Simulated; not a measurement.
Calculated with an electronic-structure code (gas phase, PBE0-D4/def2-TZVP geometries, no zero-point term in ΔE). CCSD(T)/CBS adds triple-zeta CCSD(T) − MP2 to the extrapolated MP2 energy (def2 sets, frozen cores). This one scheme is used for every species, atoms too. DFT in def2-TZVPP. No spin–orbit coupling; open shells (•) take unrestricted orbitals. Spin–orbit coupling would lower the free atoms: a little for C, O, S; clearly for Ga. Bonds to Ga are less sure, by a few kJ/mol each and by 10 to 20 or more in all where they break to atoms, as the def2 sets lack core-valence functions. Scalar relativity is left out up to krypton. One conformer a species, not always the lowest.

Consider the atomization: `C[O][Ga]([CH3])[SH]` → 2 C• + Ga• + 7 H• + O• + S•.

```
             level  ΔE (kcal/mol)
         r2SCAN-D4         1014.6
          BHLYP-D4          979.0
           ωB97X-V         1013.3
            revPBE          983.0
           r2SCANh         1006.7
    MP2/def2-TZVPP         1004.2
CCSD(T)/def2-QZVPP         1004.4
    CCSD/CBS(def2)          998.5
```

Task: What does CCSD(T)/CBS give? (Estimate.)

Result: The calculation gave: +1013.3 kcal/mol. The listed levels differ from it by 1.3, -34.3, 0.0, -30.3, -6.6, -9.1, -8.9, -14.8 kcal/mol.

Largest T1 diagnostic among the species: 0.013.

Leaving LDA and LC-ωPBE aside and taking each functional with its dispersion term where it has one, the values, not all of them listed here, spread over 45.6 kcal/mol, from BHLYP-D4 to PBE-D4. LDA lies +135.3 kcal/mol from PBE without D4, its usual overbinding. At CCSD(T), def2-SVP lies −55.3 kcal/mol from the extrapolated value and def2-TZVPP −23.2 kcal/mol: correlation converges slowly with the basis, and small sets miss more of it in the bonded molecule than in its fragments. From r2SCAN to r2SCAN0 (25 % exact exchange), in def2-TZVPP and without D4, ΔE moves by −15.2 kcal/mol: exact exchange takes away binding that semilocal exchange gives to molecules.

For atomizations the MP2-based limit and the directly extrapolated one differ by several kJ/mol either way, and by 10 to 25 for some Ge, Se and Sn compounds, so smaller differences from it don't rank the levels.

Wall times of runs on species here (12 atoms): CCSD(T)/def2-SVP single point, 15 s; BHLYP-D4/def2-TZVPP single point, 17 s; PBE0-D4/def2-TZVPP single point, 18 s; r2SCAN-D4/def2-TZVPP single point, 19 s; PBE0-D4/def2-TZVP relaxation, 37 s; CCSD(T)/def2-QZVPP single point, 5.4 min. They ran on one NVIDIA H100 GPU, with 2 threads (processor not recorded). Some GPUs were shared with other jobs. The program was a development build.
